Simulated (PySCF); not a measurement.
RuCp(CO)2(eta1-allyl), C10H10O2Ru (singlet state).
Structure used (PBE0-D3(BJ)/def2-SVP), in Å, numbered top down from 1:
```xyz
23
C10H10O2Ru angstrom
Ru     0.2057    0.5440    0.2600
C      0.1013    1.7237    2.1967
C      1.1750    0.8053    2.2876
C      0.6360   -0.5238    2.2032
C     -0.7752   -0.4064    2.0759
C     -1.1144    0.9717    2.0537
H      0.1818    2.8086    2.2398
H      2.2268    1.0594    2.4108
H      1.1974   -1.4539    2.2672
H     -1.4752   -1.2347    1.9776
H     -2.1193    1.3836    1.9805
C      1.7332    0.2333   -0.7386
O      2.7050    0.0420   -1.3179
C     -0.3684    1.8244   -0.9472
O     -0.7282    2.6496   -1.6616
C     -0.7845   -0.9625   -0.9031
C     -0.6108   -0.8792   -2.3694
C      0.1440   -1.6883   -3.1223
H     -1.8480   -0.8534   -0.6373
H     -0.4200   -1.9294   -0.5226
H     -1.1439   -0.0604   -2.8715
H      0.7055   -2.5191   -2.6813
H      0.2335   -1.5448   -4.2020
```

Level of theory: TDDFT PBE0/def2-SVPD, vertical, gas phase, core orbitals frozen in the response, def2 core potentials past Kr in PySCF. Spin–orbit coupling is left out.

Kohn–Sham orbitals with the atoms that hold most of them (Löwdin shares over 4%, at most four atoms; ? is withheld):

```
orbital  ε (eV)                               atoms
 HOMO-3   -7.81      Ru1 52%, O15 6%, O13 5%, C5 5%
 HOMO-2   -7.26     Ru1 48%, C17 8%, C18 8%, C14 5%
 HOMO-1   -6.94                                   ?
   HOMO   -6.30                                   ?
   LUMO       ?   Ru1 28%, C12 14%, C14 14%, O13 9%
 LUMO+1   -0.66     Ru1 38%, C5 10%, C18 8%, C16 7%
 LUMO+2   -0.05  C14 17%, C12 13%, O15 12%, Ru1 12%
```

(1) Give the leading atoms of the HOMO.

(2) Give the leading atoms of the HOMO-1.

(3) What is the LUMO energy, and the HOMO–LUMO gap?

Answers

(1) C18 (bonded to C and 2 H) 25%; C17 (bonded to 2 C and H) 18%; Ru1 (bonded to 8 C) 13%; C16 (bonded to C, Ru and 2 H) 12%. By element: carbon 55% or more, ruthenium 13%.

(2) Ru1 (bonded to 8 C) 54%; C4 (bonded to 2 C, Ru and H) 8%; C6 (bonded to 2 C, Ru and H) 6%; C16 (bonded to C, Ru and 2 H) 6%. By element: ruthenium 54%, carbon 20% or more.

(3) ε(LUMO) = -0.79 eV; the gap is 5.50 eV (0.2022 hartree).

Problem. The HOMO–LUMO gap is 5.50 eV. Where does the response calculation put the lowest singlet, and from which orbitals?

Solution. S1 is at 4.20 eV (f = 0.0004), 1.30 eV below the gap, made of HOMO→LUMO (77%), HOMO-2→LUMO (13%). Without the coupling terms of the response equations the lowest excitation would equal the gap.

Problem. Give energy, strength and leading configuration of S1 and S5, and follow the Löwdin shares of the leading atoms from the occupied to the empty orbital.

Solution. 
- S1 (4.20 eV, f 0.0004), HOMO→LUMO (77%): C18 25% → at most 10%, C17 18% → at most 10%, Ru1 13% → 28%, C12 at most 12% → 14%; the Löwdin share of ruthenium is 13% in HOMO and 28% in LUMO
- S5 (4.92 eV, f 0.0016), HOMO-2→LUMO (77%): Ru1 48% → 28%, C17 8% → at most 10%, C12 at most 6% → 14%; the Löwdin share of ruthenium is 48% in HOMO-2 and 28% in LUMO

Löwdin shares depend on the basis, the more so with diffuse functions.

Timing: the TDDFT PBE0/def2-SVPD run behind this (23 atoms in its input) took 5.9 min of wall time on 2 threads of AMD EPYC 7571, with a peak memory of 2.6 GiB. The host was shared, so the time is rough.
